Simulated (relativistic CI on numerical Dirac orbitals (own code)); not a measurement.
Method of calculation: Dirac-Coulomb-Breit CI, KLI orbitals optimised for each configuration, model QED (radiative potential, 1s self-energy scaled to tabulated hydrogen-like ionisation energies), unscaled Slater integrals (own radial code, finite nucleus).

CI space (outside the closed core 1s2): 2s2.2p4, 2s.2p5, 2p6, 2s2.2p3.3s, 2p5.3s, 2s2.2p3.3p, 2p5.3p, 2s2.2p3.3d, 2p5.3d, 2s.2p4.3s, 2s.2p4.3p, 2s.2p4.3d, 2s2.2p3.4s, 2s2.2p3.4p, 2s2.2p3.4d, 2s2.2p3.4f, 2s2.2p2.3s2, 2s2.2p2.3s.3p, 2s2.2p3.5s, 2s2.2p2.3s.3d, 2s2.2p3.5p, 2s2.2p2.3p2, 2s2.2p3.5d, 2s2.2p3.5f, 2s.2p4.4s, 2s2.2p3.5g, 2s2.2p2.3p.3d, 2s.2p4.4p, 2s.2p4.4d, 2s.2p4.4f, 2s.2p3.3s2, 2s2.2p2.3d2, 2s.2p3.3s.3p, 2s.2p3.3s.3d, 2s.2p3.3p2, 2s.2p3.3p.3d. Levels of other configurations are missing.

At this charge energies of transitions that change n are usually good to better than 1 %, and those within a shell (Δn = 0) to a few per cent.

Outline of the computed level scheme of Ac LXXXII. Lowest level of each configuration: 2s2.2p4 3P_2 at 0.0 eV; 2s.2p5 3P°_2 at 3908.2 eV; 2p6 1S_0 at 7976.2 eV; 2s2.2p3.3s 3P°_2 at 12470.6 eV; 2s2.2p3.3p 3P_1 at 12637.5 eV; 2s2.2p3.3d 3D°_2 at 13753.2 eV; 2s.2p4.3s 5P_3 at 16288.9 eV; 2s.2p4.3p 3D°_3 at 16464.6 eV.

Some strong electric-dipole decays among the lowest 45 levels: 2s2.2p3.3d 3D°_3 → 2s2.2p4 3P_2 (5.0e+15 s⁻¹); 2s2.2p3.3d 3D°_1 → 2s2.2p4 1S_0 (3.1e+15 s⁻¹); 2s2.2p3.3d 3D°_2 → 2s2.2p4 3P_2 (2.2e+15 s⁻¹); 2s.2p4.3p 3D°_3 → 2s2.2p4 3P_2 (1.1e+15 s⁻¹); 2s2.2p3.3d 3D°_1 → 2s2.2p4 3P_2 (5.8e+14 s⁻¹); 2s.2p4.3s 3P_2 → 2s.2p5 3P°_2 (5.4e+14 s⁻¹); 2s2.2p3.3s 1D°_2 → 2s2.2p4 1D_2 (5.4e+14 s⁻¹); 2s2.2p3.3s 3S°_1 → 2s2.2p4 3P_1 (5.1e+14 s⁻¹).

LS names give the leading component of a level, which can be under half, so a name can repeat, a term be missing and a line seem to break the LS rules.

Run time: the run behind this took 7.4 s (wall time) on one thread (processor not recorded).
